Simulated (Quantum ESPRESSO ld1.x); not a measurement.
Md I, configuration [Rn] 5f13 7s2.

Method: Dirac Kohn-Sham, relativistic LDA (MacDonald-Vosko exchange, VWN5 correlation), spin-unpolarised, spherical densities, point nucleus; open shells fill j = l - 1/2 first; computed with ld1.x of Quantum ESPRESSO 7.5.

Energy parts (eV):
| part | energy |
|---|---|
| total | -972623 |
| kinetic | 1264475 |
| electron-nucleus | -2582886 |
| Hartree | 358218 |
| exchange-correlation | -12430 |

Orbitals (lengths in bohr, moments of r in powers of bohr):
| orbital | occ. | eigenvalue (eV) | <1/r> | <r^2> | <r^4> |
|---|---|---|---|---|---|
| 1s1/2 | 2 | -145011.426 | 147.2 | 0.0001999 | 1.185e-07 |
| 2s1/2 | 2 | -28110.854 | 38.01 | 0.002898 | 0.00001527 |
| 2p1/2 | 2 | -27166.872 | 37.75 | 0.001955 | 8.493e-06 |
| 2p3/2 | 4 | -21105.062 | 25.32 | 0.003109 | 0.00001904 |
| 3s1/2 | 2 | -7302.676 | 13.63 | 0.01884 | 0.0005419 |
| 3p1/2 | 2 | -6878.584 | 13.49 | 0.01676 | 0.0004521 |
| 3p3/2 | 4 | -5445.369 | 10.17 | 0.02277 | 0.0008117 |
| 3d3/2 | 4 | -4809.345 | 10.09 | 0.01685 | 0.0004994 |
| 3d5/2 | 6 | -4534.740 | 9.491 | 0.01842 | 0.0005863 |
| 4s1/2 | 2 | -1954.707 | 5.845 | 0.08570 | 0.01051 |
| 4p1/2 | 2 | -1759.271 | 5.718 | 0.08453 | 0.01046 |
| 4p3/2 | 4 | -1367.830 | 4.579 | 0.1101 | 0.01756 |
| 4d3/2 | 4 | -1067.747 | 4.413 | 0.1067 | 0.01739 |
| 4d5/2 | 6 | -998.364 | 4.202 | 0.1143 | 0.01990 |
| 4f5/2 | 6 | -600.715 | 3.971 | 0.1026 | 0.01820 |
| 4f7/2 | 8 | -581.233 | 3.891 | 0.1062 | 0.01940 |
| 5s1/2 | 2 | -449.990 | 2.663 | 0.3475 | 0.1687 |
| 5p1/2 | 2 | -369.003 | 2.545 | 0.3699 | 0.1944 |
| 5p3/2 | 4 | -266.027 | 2.103 | 0.4832 | 0.3327 |
| 5d3/2 | 4 | -149.670 | 1.886 | 0.5806 | 0.5067 |
| 5d5/2 | 6 | -134.448 | 1.799 | 0.6274 | 0.5935 |
| 5f5/2 | 6 | -6.738 | 1.266 | 1.431 | 5.066 |
| 5f7/2 | 7 | -4.594 | 1.219 | 1.593 | 6.908 |
| 6s1/2 | 2 | -61.388 | 1.097 | 1.706 | 4.231 |
| 6p1/2 | 2 | -37.429 | 0.9678 | 2.150 | 7.040 |
| 6p3/2 | 4 | -22.054 | 0.7686 | 3.211 | 16.24 |
| 7s1/2 | 2 | -4.294 | 0.3328 | 16.17 | 422.8 |

The highest occupied level is 7s1/2 at -4.294 eV. Summed over all electrons, <r^2> = 85.82 bohr^2, which gives a Langevin (diamagnetic) susceptibility term of -68 x 10^-6 cm^3/mol. For comparison, the ionisation energy in NIST's Atomic Spectra Database is 6.6 eV (semi-empirical). In exact Kohn-Sham theory the highest level is minus the ionisation energy, but local and semilocal functionals leave it too shallow, through self-interaction and a potential that decays too fast; potentials with the right tail come closer.

Beside tabulated values, note that spin-unpolarised runs miss the spin-polarisation part of the exchange energy of open shells.

The calculation behind this needed 1.1 s (wall time) on one thread of Intel Xeon at 2.6 GHz. The host was shared with other jobs.
